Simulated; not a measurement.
Reactions of `CC[SiH]([SiH3])Cl`.

Calculated with an electronic-structure code (gas phase, PBE0-D4/def2-TZVP geometries, no zero-point term in ΔE). CBS: MP2 limit from def2 TZ/QZ plus the TZ coupled-cluster correction, frozen cores. This one scheme is used for every species, atoms too. Functionals use def2-TZVPP. Open shells (•) are unrestricted, without spin–orbit coupling. Spin–orbit coupling would lower the free atoms: a little for C, Cl, Si. For As, Ti outer-core shells are correlated without core-valence functions, so the limit isn't a true one: a few kJ/mol of doubt a bond, and 10 to 20 or more in all where bonds break to atoms. Scalar relativity is left out up to krypton. One conformer a species, not always the lowest.

```json
{"reaction": "`CC[SiH]([SiH3])Cl` + `CN[AsH]C` → `CN[SiH]([SiH3])Cl` + `CC[AsH]C`", "CCSD(T)/CBS(def2) (kJ/mol)": "-64"}
{"reaction": "`CC[SiH]([SiH3])Cl` + `[OH][Ti]([OH])([OH])[OH]` → `CC[SiH](O)[SiH3]` + `[OH][Ti]([OH])([OH])[Cl]`", "CCSD(T)/CBS(def2) (kJ/mol)": "-19"}
{"reaction": "`CC[SiH]([SiH3])Cl` → 2 C• + Cl• + 9 H• + 2 Si•", "CCSD(T)/CBS(def2) (kJ/mol)": "4809"}
{"reaction": "`CC[SiH]([SiH3])Cl` + `NC(F)O[SiH3]` → `NC(F)[SiH3]` + `CC[SiH](Cl)O[SiH3]`", "CCSD(T)/CBS(def2) (kJ/mol)": "?"}
{"reaction": "`CC[SiH]([SiH3])Cl` + `CS[SiH](N)Cl` → `CC[SiH](Cl)Cl` + `CS[SiH](N)[SiH3]`", "CCSD(T)/CBS(def2) (kJ/mol)": "?"}
{"reaction": "`CC[SiH]([SiH3])Cl` + `C[CH2][Zn][NH2]` → `CC[SiH](N)[SiH3]` + `C[CH2][Zn][Cl]`", "CCSD(T)/CBS(def2) (kJ/mol)": "-71"}
{"reaction": "`CC[SiH]([SiH3])Cl` + H₂ → `CC[SiH2][SiH3]` + HCl", "CCSD(T)/CBS(def2) (kJ/mol)": "?"}
{"reaction": "`CC[SiH]([SiH3])Cl` → `[SiH3][SiH2]Cl` + `C=C`", "CCSD(T)/CBS(def2) (kJ/mol)": "147"}
{"reaction": "`CC[SiH]([SiH3])Cl` + `C[O][Zn][Cl]` → `CC[SiH](Cl)OC` + `[SiH3][Zn][Cl]`", "CCSD(T)/CBS(def2) (kJ/mol)": "-125"}
{"reaction": "`CC[SiH]([SiH3])Cl` → `[SiH3]CC[SiH2]Cl`", "CCSD(T)/CBS(def2) (kJ/mol)": "12"}
```

Task: Fill in the missing values. (Estimate.)

Result: The calculation gave: `CC[SiH]([SiH3])Cl` + `NC(F)O[SiH3]` → `NC(F)[SiH3]` + `CC[SiH](Cl)O[SiH3]`: -140.8 kJ/mol; `CC[SiH]([SiH3])Cl` + `CS[SiH](N)Cl` → `CC[SiH](Cl)Cl` + `CS[SiH](N)[SiH3]`: +6.0 kJ/mol; `CC[SiH]([SiH3])Cl` + H₂ → `CC[SiH2][SiH3]` + HCl: +82.4 kJ/mol.

Largest T1 diagnostic: 0.024, for `[OH][Ti]([OH])([OH])[Cl]`.

Wall times of runs on species here (2 to 16 atoms): PBE0-D4/def2-TZVPP single point (25 runs), 0.05 to 38 s each on 2 to 4 threads, plus one NVIDIA H100 GPU for 7 of the runs; CCSD(T)/def2-TZVPP single point (21 runs), 0.1 s to 4.4 min each on 2 to 4 threads, plus one NVIDIA H100 GPU for 8 of the runs; PBE0-D4/def2-TZVP relaxation (25 runs), 0.15 s to 3 min each on 2 to 4 threads, plus one NVIDIA H100 GPU for 7 of the runs; PBE0-D4/def2-TZVP vibrational analysis (18 runs), 0.15 s to 6.6 min each on 2 to 4 threads, plus one NVIDIA H100 GPU for 2 of the runs. They ran on various AMD EPYC, Arm Neoverse and Intel Xeon processors (where recorded). Some hosts and some GPUs were shared, and the program was a development build.
